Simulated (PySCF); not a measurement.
NMR data simulated for an unnamed compound:

¹H NMR (600 MHz, computed): δ 4.91 (m, 1H), 4.73 (m, 1H), 2.50 (m, 1H), 2.50 (m, 1H), 1.94 (m, 1H), 1.92 (s, 1H), 1.60 (m, 2H), 1.60 (m, 2H), 1.39 (m, 1H).

¹³C{¹H} NMR (computed): δ 86.0 (C), 82.4 (CH), 53.5 (C), 37.7 (CH2), 24.0 (CH2), 5.7 (CH2).

PySCF 2.14 calculation with PBE0/pcSseg-1 with gauge-including orbitals and geometry from GFN2-xTB; non-relativistic, a single conformation, averaged over atoms made equivalent by symmetry, fast rotation or ring inversion, no solvent.

References, each an isolated molecule treated in the same way: ¹H, ¹³C vs TMS.

Which of these does the molecule contain: a three-membered ring, an OH group, a C≡C triple bond, a nitrile, an aldehyde, a Si–H bond?

## Answers


- A three-membered ring: yes.
- An OH group: no.
- A C≡C triple bond: yes (δC 82.4, 86.0; δH 1.92 (s)).
- A nitrile: no.
- An aldehyde: no.
- A Si–H bond: yes (δH 4.73 (m), 4.91 (m)).

The data belong to `C#C[C@]1(N2CC2)CC[SiH2]1`, C$_{7}$H$_{11}$NSi; they needn't prove each group on their own.

Carbon signals by region: 3 at 50–100 ppm, 3 below 50 ppm.

Shifts are as computed. Against solution values, carbons near 30 ppm lie about +3 ppm off and those near 130 ppm about +5 ppm. Of 1211 compounds with measured shifts, 218 miss one by over three times the rms of a fit or turn the order of signals round; such compounds aren't used in these exercises. Multiplicities follow the n + 1 count of equivalent neighbours, as no J values were calculated; m marks all less simple cases, F and P coupling included.

Time and hardware: the PBE0/pcSseg-1 NMR shielding run behind this (20 atoms in its input) needed 94 s on one thread of Arm Neoverse N1, with a peak memory of 1 GiB. The host was shared with other jobs, which can slow a run.
